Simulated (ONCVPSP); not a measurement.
PBE ONCV dataset for Th (Z = 90), scalar-relativistic all-electron reference.

Input for ONCVPSP 4.0.1:

```
# ATOM AND REFERENCE CONFIGURATION
# atsym  z   nc   nv     iexc    psfile
  Th 90.00   13    4        4      upf
#
#   n    l    f
    1    0    2.00
    2    0    2.00
    2    1    6.00
    3    0    2.00
    3    1    6.00
    3    2   10.00
    4    0    2.00
    4    1    6.00
    4    2   10.00
    4    3   14.00
    5    0    2.00
    5    1    6.00
    5    2   10.00
    6    0    2.00
    6    1    6.00
    6    2    2.00
    7    0    1.50
#
# PSEUDOPOTENTIAL AND OPTIMIZATION
# lmax
    3
#
#   l,   rc,      ep,       ncon, nbas, qcut
    0    2.45    0.00    4    8    5.80
    1    3.05    0.00    4    7    4.60
    2    2.65    0.00    3    8    3.80
    3    2.50    0.13    4    7    3.90
#
# LOCAL POTENTIAL
# lloc, lpopt,  rc(5),   dvloc0
    4    5    2.35    1.00
#
# VANDERBILT-KLEINMAN-BYLANDER PROJECTORs
# l, nproj, debl
    0    2    2.90
    1    2    3.70
    2    2    3.50
    3    3    2.60
#
# MODEL CORE CHARGE
# icmod, fcfact, rcfact
    3    2.75    1.50
#
# LOG DERIVATIVE ANALYSIS
# epsh1, epsh2, depsh
   -3.00    5.00    0.02
#
# OUTPUT GRID
# rlmax, drl
    6.00    0.01
#
# TEST CONFIGURATIONS
# ncnf
    4
# nvcnf
#   n    l    f
    4
    6    0    2.00
    6    1    6.00
    6    2    2.00
    7    0    2.00
#
    4
    6    0    2.00
    6    1    6.00
    6    2    2.00
    7    0    1.00
#
    4
    6    0    2.00
    6    1    6.00
    6    2    2.00
    7    0    0.00
#
    5
    6    0    2.00
    6    1    6.00
    6    2    2.00
    7    0    0.00
    7    1    1.00
#
```

Command:

```bash
oncvpsp.x < Th.dat > Th.out
```

Resulting log (shortened: citation, most of the input echo, consistency checks and plot data are left out):

```
ONCVPSP  (Optimized Norm-Conservinng Vanderbilt PSeudopotential)
scalar-relativistic version 4.0.1

#   n    l    f        energy (Ha)
    1    0    2.00    -4.0448793E+03
    2    0    2.00    -7.5013400E+02
    2    1    6.00    -6.2741819E+02
    3    0    2.00    -1.8808732E+02
    3    1    6.00    -1.5384277E+02
    3    2   10.00    -1.2321948E+02
    4    0    2.00    -4.7371634E+01
    4    1    6.00    -3.6181185E+01
    4    2   10.00    -2.4605133E+01
    4    3   14.00    -1.2211794E+01
    5    0    2.00    -1.0516178E+01
    5    1    6.00    -7.1094491E+00
    5    2   10.00    -3.4465021E+00
    6    0    2.00    -1.7922882E+00
    6    1    6.00    -9.6326112E-01
    6    2    2.00    -2.1211132E-01
    7    0    1.50    -2.5230945E-01

Reference configufation results
  iterations    22
  all-electron total energy (Ha)   -2.64475090D+04

Begin loop to  construct optimized pseudo wave functions
and semi-local pseudopoentials for all angular momenta

Calculating optimized projector #   1

 for l=   0

    Fraction of norm inside rc  0.956098
    Optimizing pswf for qcut=   5.80 a_B^-1,  ecut=  16.82 Ha
    Residual kinetic energy error=  9.40D-08 Ha

    Energy error per electron        Cutoff
         Ha          eV             Ha
         0.01000     0.27211        8.10
         0.00100     0.02721       10.51
         0.00010     0.00272       12.55
         0.00001     0.00027       14.03

Calculating optimized projector #   2

 for l=   0

    Fraction of norm inside rc  0.094914
    Optimizing pswf for qcut=   5.80 a_B^-1,  ecut=  16.82 Ha
    Residual kinetic energy error=  2.05D-07 Ha

    Energy error per electron        Cutoff
         Ha          eV             Ha
         0.01000     0.27211        6.94
         0.00100     0.02721       10.13
         0.00010     0.00272       12.47
         0.00001     0.00027       14.22

   Wellstate for l =  1  n = 10
     eigenvalue =   2.7367
     asymptotic potential =   3.2367
     half-point radius =  5.6236

Calculating optimized projector #   1

 for l=   1

    Fraction of norm inside rc  0.955046
    Optimizing pswf for qcut=   4.59 a_B^-1,  ecut=  10.55 Ha
    Residual kinetic energy error=  1.28D-07 Ha

    Energy error per electron        Cutoff
         Ha          eV             Ha
         0.01000     0.27211        3.32
         0.00100     0.02721        4.36
         0.00010     0.00272        5.44
         0.00001     0.00027        7.76

Calculating optimized projector #   2

 for l=   1

    Fraction of norm inside rc  0.127103
    Optimizing pswf for qcut=   4.59 a_B^-1,  ecut=  10.55 Ha
    Residual kinetic energy error=  7.26D-05 Ha

    Energy error per electron        Cutoff
         Ha          eV             Ha
         0.01000     0.27211        5.41
         0.00100     0.02721        7.31
         0.00010     0.00272        9.94
         0.00001     0.00027       21.68

   Wellstate for l =  2  n =  9
     eigenvalue =   3.2879
     asymptotic potential =   3.7879
     half-point radius =  4.5506

Calculating optimized projector #   1

 for l=   2

    Fraction of norm inside rc  0.433889
    Optimizing pswf for qcut=   3.80 a_B^-1,  ecut=   7.23 Ha
    Residual kinetic energy error=  8.23D-06 Ha

    Energy error per electron        Cutoff
         Ha          eV             Ha
         0.01000     0.27211        3.22
         0.00100     0.02721        4.39
         0.00010     0.00272        5.32
         0.00001     0.00027        7.10

Calculating optimized projector #   2

 for l=   2

    Fraction of norm inside rc  0.164405
    Optimizing pswf for qcut=   3.80 a_B^-1,  ecut=   7.23 Ha
    Residual kinetic energy error=  2.83D-03 Ha

    Energy error per electron        Cutoff
         Ha          eV             Ha
         0.01000     0.27211        6.06
         0.00100     0.02721        9.81
         0.00010     0.00272       43.01
         0.00001     0.00027       69.02

WARNING wellstate: localized bound state found for n= 5 l= 3
WARNING this state with energy -0.24527254
WARNING will be used for the first projector

   Wellstate for l =  3  n =  8
     eigenvalue =   2.3547
     asymptotic potential =   2.8547
     half-point radius =  4.8802

   Wellstate for l =  3  n =  9
     eigenvalue =   4.9547
     asymptotic potential =   5.4547
     half-point radius =  4.2260

Calculating optimized projector #   1

 for l=   3

    Fraction of norm inside rc  0.888410
    Optimizing pswf for qcut=   3.90 a_B^-1,  ecut=   7.59 Ha
    Residual kinetic energy error=  2.74D-01 Ha

    Energy error per electron        Cutoff
         Ha          eV             Ha
         0.01000     0.27211       29.00
         0.00100     0.02721       34.22
         0.00010     0.00272       46.94
         0.00001     0.00027       73.62

Calculating optimized projector #   2

 for l=   3

    Fraction of norm inside rc  0.185776
    Optimizing pswf for qcut=   3.90 a_B^-1,  ecut=   7.59 Ha
    Residual kinetic energy error=  6.96D-01 Ha

    Energy error per electron        Cutoff
         Ha          eV             Ha
         0.01000     0.27211       34.07
         0.00100     0.02721       41.76
         0.00010     0.00272       48.70
         0.00001     0.00027       66.90

Calculating optimized projector #   3

 for l=   3

    Fraction of norm inside rc  0.150099
    Optimizing pswf for qcut=   3.90 a_B^-1,  ecut=   7.59 Ha
    Residual kinetic energy error=  1.77D+00 Ha

    Energy error per electron        Cutoff
         Ha          eV             Ha
         0.01000     0.27211       20.71
         0.00100     0.02721       37.47
         0.00010     0.00272       52.08
         0.00001     0.00027       69.52

Construct Vanderbilt / Kleinmman-Bylander projectors

B matrix Hermiticity error, ll=   0
   1   2    1.5276E-04

  Orthonormal projector coefficients  5.9345E+00 -3.0434E-01

B matrix Hermiticity error, ll=   1
   1   2   -2.7943E-04

  Orthonormal projector coefficients  2.0992E+00  2.7185E-01

B matrix Hermiticity error, ll=   2
   1   2    1.7198E-04

  Orthonormal projector coefficients  1.6378E+00  2.7427E-01

B matrix Hermiticity error, ll=   3
   1   2    2.4568E-04
   1   3   -4.5855E-04
   2   3    1.9653E-04

  Orthonormal projector coefficients -6.9359E+00 -4.5251E+00 -3.1099E+00

Model core correction analysis
  based on d2Exc/dn_idn_j

d2excae - all-electron derivatives

   -2.450749D-02   -1.955152D-02   -5.992936D-03   -1.815718D-03
   -1.955149D-02   -2.103742D-02   -1.114528D-02   -3.440825D-03
   -5.992767D-03   -1.114509D-02   -1.731999D-02   -1.574345D-02
   -1.815377D-03   -3.439667D-03   -1.574085D-02   -2.384046D-02

d2excps - pseudofunction derivatives with no core correction

   -3.504061D-02   -2.606508D-02   -7.714807D-03   -3.043451D-03
   -2.606631D-02   -2.328028D-02   -1.157652D-02   -4.357892D-03
   -7.714968D-03   -1.157628D-02   -1.740586D-02   -1.591757D-02
   -3.043385D-03   -4.356757D-03   -1.591499D-02   -2.402707D-02

rms 2nd derivative error    3.639621E-03

rmatch, rhocmatch    1.3420    3.0211

Teter function model core charge with specified parameters

d2excps - pseudofunction derivatives with core correction

   -2.412822D-02   -1.907839D-02   -6.580756D-03   -2.087407D-03
   -1.907853D-02   -1.859058D-02   -1.066670D-02   -3.821810D-03
   -6.580609D-03   -1.066647D-02   -1.707926D-02   -1.581675D-02
   -2.087101D-03   -3.820715D-03   -1.581411D-02   -2.383770D-02

rms 2nd derivative error    7.173864E-04

Pseudoatom total energy  -36.379998

Diagnostic tests using Vanderbilt-Kleinman-Bylander pseudopotentials
  1 or more projectors used as specified by nproj input data

   l    rcore       rmatch      e in        delta e   norm test  slope test

   0   2.4554981   2.5300523  -1.7922882   0.0000003   1.0001552   1.0001488
   0   2.4554981   2.5300523  -0.2523095   0.0000015   1.0000242   1.0000205

   1   3.0638316   3.1568561  -0.9632611   0.0000003   0.9999625   0.9999612
   1   3.0638316   3.1568561   2.7367389   0.0000247   1.0004488   1.0004488

   2   2.6540760   2.7346595  -0.2121113   0.0000125   1.0000443   1.0002538
   2   2.6540760   2.7346595   3.2878887   0.0003055   1.0001993   1.0001993

   3   2.5149625   2.5913223  -0.2452725  -0.0000005   1.0000708   1.0000732
   3   2.5149625   2.5913223   2.3547275   0.0000090   1.0002162   1.0002162
   3   2.5149625   2.5913223   4.9547275   0.0001200   1.0002181   1.0002181

 Testing for bound ghosts
   n   l    E NL Schr. Eq   E Basis Diag.   E Cutoff

   1   0       -1.792288       -1.792288     43.94
   2   0       -0.252308       -0.241827     43.94

   2   1       -0.963261       -0.963260     23.95

   3   2       -0.212099       -0.210339     48.79

   4   3       -0.245273       -0.245126     61.59

 Testing for highly-localized positive-energy ghosts
       l    <radius>/rc     E Basis Diag.   E Cutoff

       0        0.848043        7.149330     43.94  WARNING - GHOST(+)

Test configuration 0

   n   l     f        eae           eps        diff
   1   0  2.0000-4044.87934198
   2   0  2.0000 -750.13400080
   2   1  6.0000 -627.41818585
   3   0  2.0000 -188.08732354
   3   1  6.0000 -153.84277174
   3   2 10.0000 -123.21947566
   4   0  2.0000  -47.37163404
   4   1  6.0000  -36.18118506
   4   2 10.0000  -24.60513302
   4   3 14.0000  -12.21179426
   5   0  2.0000  -10.51617825
   5   1  6.0000   -7.10944906
   5   2 10.0000   -3.44650212
   6   0  2.0000   -1.79228824   -1.79228796    2.81D-07
   6   1  6.0000   -0.96326112   -0.96326079    3.29D-07
   6   2  2.0000   -0.21211132   -0.21209884    1.25D-05
   7   0  1.5000   -0.25230945   -0.25230793    1.52D-06

    Total energies and differences
      AE_ref= -2.64475090D+04  AE_tst= -2.64475090D+04  dif=  0.00D+00
      PS_ref= -3.63799983D+01  PS_tst= -3.63799983D+01  dif=  0.00D+00
      PSP excitation error=  0.00D+00

Test configuration 1

   n   l     f        eae           eps        diff
   1   0  2.0000-4044.77262417
   2   0  2.0000 -750.02767803
   2   1  6.0000 -627.31186251
   3   0  2.0000 -187.98095649
   3   1  6.0000 -153.73640366
   3   2 10.0000 -123.11313546
   4   0  2.0000  -47.26523905
   4   1  6.0000  -36.07479556
   4   2 10.0000  -24.49875477
   4   3 14.0000  -12.10541337
   5   0  2.0000  -10.40984848
   5   1  6.0000   -7.00316370
   5   2 10.0000   -3.34035729
   6   0  2.0000   -1.68632397   -1.68610009    2.24D-04
   6   1  6.0000   -0.85732192   -0.85731612    5.80D-06
   6   2  2.0000   -0.11335384   -0.11341156   -5.77D-05
   7   0  2.0000   -0.16218863   -0.16214217    4.65D-05

    Total energies and differences
      AE_ref= -2.64475090D+04  AE_tst= -2.64476124D+04  dif= -1.03D-01
      PS_ref= -3.63799983D+01  PS_tst= -3.64833729D+01  dif= -1.03D-01
      PSP excitation error=  2.49D-05

Test configuration 2

   n   l     f        eae           eps        diff
   1   0  2.0000-4044.99569928
   2   0  2.0000 -750.24990932
   2   1  6.0000 -627.53409367
   3   0  2.0000 -188.20326406
   3   1  6.0000 -153.95871245
   3   2 10.0000 -123.33538833
   4   0  2.0000  -47.48758029
   4   1  6.0000  -36.29712088
   4   2 10.0000  -24.72105351
   4   3 14.0000  -12.32771647
   5   0  2.0000  -10.63197385
   5   1  6.0000   -7.22516764
   5   2 10.0000   -3.56201572
   6   0  2.0000   -1.90733958   -1.90757827   -2.39D-04
   6   1  6.0000   -1.07788458   -1.07789380   -9.23D-06
   6   2  2.0000   -0.31794368   -0.31785249    9.12D-05
   7   0  1.0000   -0.34753966   -0.34761061   -7.10D-05

    Total energies and differences
      AE_ref= -2.64475090D+04  AE_tst= -2.64473593D+04  dif=  1.50D-01
      PS_ref= -3.63799983D+01  PS_tst= -3.62302124D+01  dif=  1.50D-01
      PSP excitation error= -6.40D-05

Test configuration 3

   n   l     f        eae           eps        diff
   1   0  2.0000-4045.25366656
   2   0  2.0000 -750.50681002
   2   1  6.0000 -627.79098846
   3   0  2.0000 -188.46018540
   3   1  6.0000 -154.21563114
   3   2 10.0000 -123.59225169
   4   0  2.0000  -47.74443584
   4   1  6.0000  -36.55393882
   4   2 10.0000  -24.97782733
   4   3 14.0000  -12.58449055
   5   0  2.0000  -10.88823896
   5   1  6.0000   -7.48116931
   5   2 10.0000   -3.81739621
   6   0  2.0000   -2.16075220   -2.16153789   -7.86D-04
   6   1  6.0000   -1.32890912   -1.32898299   -7.39D-05
   6   2  2.0000   -0.54738797   -0.54714627    2.42D-04

    Total energies and differences
      AE_ref= -2.64475090D+04  AE_tst= -2.64469116D+04  dif=  5.97D-01
      PS_ref= -3.63799983D+01  PS_tst= -3.57821683D+01  dif=  5.98D-01
      PSP excitation error= -3.88D-04

Test configuration 4

   n   l     f        eae           eps        diff
   1   0  2.0000-4045.04351034
   2   0  2.0000 -750.29745201
   2   1  6.0000 -627.58159184
   3   0  2.0000 -188.25098990
   3   1  6.0000 -154.00643291
   3   2 10.0000 -123.38308698
   4   0  2.0000  -47.53536117
   4   1  6.0000  -36.34488577
   4   2 10.0000  -24.76880268
   4   3 14.0000  -12.37547352
   5   0  2.0000  -10.67959243
   5   1  6.0000   -7.27264573
   5   2 10.0000   -3.60921400
   6   0  2.0000   -1.95417336   -1.95503685   -8.63D-04
   6   1  6.0000   -1.12320880   -1.12364254   -4.34D-04
   6   2  2.0000   -0.35296013   -0.35341888   -4.59D-04
   7   1  1.0000   -0.22535128   -0.22459429    7.57D-04

    Total energies and differences
      AE_ref= -2.64475090D+04  AE_tst= -2.64472118D+04  dif=  2.97D-01
      PS_ref= -3.63799983D+01  PS_tst= -3.60814382D+01  dif=  2.99D-01
      PSP excitation error= -1.34D-03
```

The run took about 7.9 s on one core of a shared server CPU.
